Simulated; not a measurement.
Fractional charge and spin in the 7s shell of uranium: the spin-up occupation runs from 0 to 1 and the spin-down occupation from 0 to 1; the fullest corner is U, [Rn] 5f(up 1.5, down 1.5) 6d(up 0.5, down 0.5) 7s(up 1, down 1). All-electron calculation, scalar-relativistic Kohn-Sham, r2SCAN, spin-polarised, spherical densities, finite nucleus; meta-GGA in the generalised Kohn-Sham scheme; Fermi nuclear charge, rms radius of each element as measured or else 0.836 A^(1/3) + 0.57 fm. Program: a radial shooting solver on a logarithmic mesh with Libxc functionals. Energy (eV) above the fullest corner. The planes named below are the two flat planes that join the four corners, with an edge along up + down = one added electron.

| down \ up | 0 | 0.5 | 1 |
|---|---|---|---|
| 0 | 18.316 | 11.763 | 6.344 |
| 0.5 | 11.763 | 6.685 | 2.670 |
| 1 | 6.344 | 2.670 | 0.000 |

Corners above the fullest one (they belong to U+ and the next ion): (up 1, down 0) 6.344 eV, (up 0, down 1) 6.344 eV, (up 0, down 0) 18.316 eV. With half an added electron in each spin the energy lies 0.342 eV from the planes, and with half an added electron in spin up alone -0.566 eV. The planes are only a guide here: the flat-plane condition holds for ground states with one frontier orbital, while this shell lies below other occupied shells, so the corners above the fullest one are inner-hole states and not the ground states of those ions.

Run times: 6 timed runs behind this took 0.27 to 0.35 s of wall time each (median 0.32 s), on one thread (processor not recorded).
